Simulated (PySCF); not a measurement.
## Which is lower?

The two ends of one reaction step of CH$_{9}$BN$_{2}$, singlet (PBE0-D4/def2-TZVP).

A:

B1  (-0.004, 0.897, 0.675)
N2  (0.794, -0.481, 0.163)
C3  (-0.098, -1.513, -0.375)
H4  (0.902, 1.558, 1.153)
H5  (-0.776, 0.461, 1.514)
H6  (1.443, -0.178, -0.558)
N7  (-0.643, 1.487, -0.540)
H8  (1.345, -0.844, 0.935)
H9  (-0.762, -1.843, 0.423)
H10  (-0.695, -1.050, -1.160)
H11  (0.453, -2.365, -0.776)
H12  (-0.300, 2.390, -0.825)
H13  (-1.650, 1.511, -0.549)
(Å)

B:

```tsv
atom	x (Å)	y (Å)	z (Å)
B1	0.2569	0.7225	0.5137
N2	0.4425	-0.7389	0.3163
C3	-0.6936	-1.6290	0.3629
H4	1.1684	1.2631	1.1109
H5	-0.8493	1.0728	0.8917
H6	1.2400	1.1500	-1.4370
N7	0.3535	1.4155	-1.0198
H8	1.2334	-1.1284	0.8030
H9	-1.1525	-1.7211	1.3600
H10	-1.4802	-1.2717	-0.3094
H11	-0.4241	-2.6361	0.0265
H12	0.2850	2.4283	-0.9913
H13	-0.3868	1.0551	-1.6134
```

Computed with PySCF 2.14 with density fitting (its default auxiliary sets; JK sets also for MP2 and CCSD(T)) (basis: def2-TZVPP); correlated methods freeze the cores. B3LYP uses VWN-RPA correlation.

**Question.** Which structure is lower at CCSD(T), and by how much? (To be estimated.)

**Answer.** By the calculation: A, by 19.0 kJ/mol (electronic energy, against the other). By their contacts, A is CH₉BN₂ ([CH3][NH2][BH2][NH2]) and B is CH₉BN₂ ([CH3][NH][BH2][NH3]).

All methods give the same order:

```
   method  E(B) − E(A) (kJ/mol)
    SPW92                  17.9
   PBE-D4                  15.2
r2SCAN-D4                  17.0
  PBE0-D4                  16.4
 B3LYP-D4                  16.4
 BHLYP-D4                  17.4
  wB97M-V                  17.8
       HF                  15.9
      MP2                  19.2
     CCSD                  18.8
  CCSD(T)                  19.0
```

No T1 diagnostic of these runs exceeds 0.010.

Labels in which every atom is bracketed show which atoms are joined, not bond orders.

For scale, one of the runs: CCSD(T)/def2-TZVPP, 250 basis functions, launched by `OMP_NUM_THREADS=4 python run.py`. Hardware: 4 CPU threads of an Arm Neoverse V2, shared host. Wall time 19 min; peak host memory 5.4 GiB.
